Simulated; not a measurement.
Candidate structures and what became of them. [TaH4]+. Multiplicity 1 throughout.

Calculation: PBE/def2-TZVP with def2 ECPs, restricted as run.

```csv
,start,first stationary point,final structure,point group,ΔE (kcal/mol)
A,square pyramidal with the centre at the apex,minimum,"same bonds, four-coordinate with largest angles of 112° and 112°; against C: sorted bond angles differing by up to 38°",C4v,11.8
B,square planar,saddle of order 2 (C2v; four-coordinate with largest angles of 180° and 125°; against the end: H–Ta 1.74/1.77/1.92 against 1.71/1.74 Å; sorted bond angles differing by up to 67°),"same bonds, four-coordinate with largest angles of 113° and 113°; against C: sorted bond angles differing by up to 35°",C3v,7.9
C,tetrahedral,minimum,"same bonds, tetrahedral",Td,0.0
D,trigonal monopyramidal,minimum,"same bonds, tetrahedral",Td,0.0
E,seesaw,minimum,"same bonds, tetrahedral",Td,0.0
```

A symmetric start tends to keep its symmetry and may stop on a saddle point; such points were followed down their imaginary modes. ΔE is the electronic energy of the final structure above the lowest one found. Bonds are judged by distance (1.2 times the sum of covalent radii, 1.32 for bridging hydrogen, 1.5 where pieces are held stiffly; atoms across a flat four-ring of two O, N, S or halogen bridges, and doubly bridged s-block atoms, are not joined). A few starts can't show that the lowest structure is among them.
Spin–orbit coupling is left out, which matters for heavy atoms.
